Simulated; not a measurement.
Born–Oppenheimer molecular dynamics of BBrH₅NSi (9 atoms, charge 0, multiplicity 1). It starts at the highest image of a converged band. Of that band: Neighbouring images differ by up to 1.2 eV, so the band resolves the path poorly. A vibrational analysis at the climbing image gives one clearly imaginary mode, 1337i cm⁻¹: a first-order saddle point.

All numbers below come from RKS PBE-D4/def2-SVP.

```yaml
ensemble: NVE (velocity Verlet)
time_step: 0.5 fs
steps_asked: 200
starting_velocities_drawn_for: 100 K
seed: 10366
```

First frame:

```xyz
9
Properties=species:S:1:pos:R:3
B -0.612 1.478 -0.689
Si 0.085 -0.310 -0.660
N 0.435 -0.850 1.093
Br -0.665 -2.063 -1.865
H -1.002 2.012 -1.707
H -0.357 2.147 0.299
H 1.379 -0.087 0.384
H 1.007 -1.691 1.222
H -0.181 -0.684 1.905
```

Task: How far do the bonds stretch over the last three quarters of this one trajectory? (Pairs bonded in most of those frames.)

Result: 
```
   bond  mean (Å)  spread (Å)  shortest  longest
 B1–Si2     1.929       0.075      1.81     2.04
  B1–H5     1.221       0.015      1.20     1.24
  B1–H6     1.228       0.020      1.20     1.27
 Si2–N3     2.144       0.172      1.87     2.33
Si2–Br4     2.346       0.063      2.22     2.40
  N3–H7     1.051       0.063      0.94     1.15
  N3–H8     1.043       0.051      0.96     1.14
  N3–H9     1.043       0.025      1.00     1.11
```

Mean temperature of the second half: 861 K. The conserved energy stayed within 0.52 meV per atom of its start (net change 0.022 meV per atom), so the integration is sound. The system heated up, since it started high on the potential surface and ran downhill. A run of 0.1 ps of so small a system gives no equilibrium averages. The orbitals stay closed-shell, which can raise the energy where a bond breaks towards radicals; this wasn't checked here.

Run time: 5.8 min on 2 threads of Arm Neoverse V1, with other jobs on the host, peak memory 0.14 GiB.
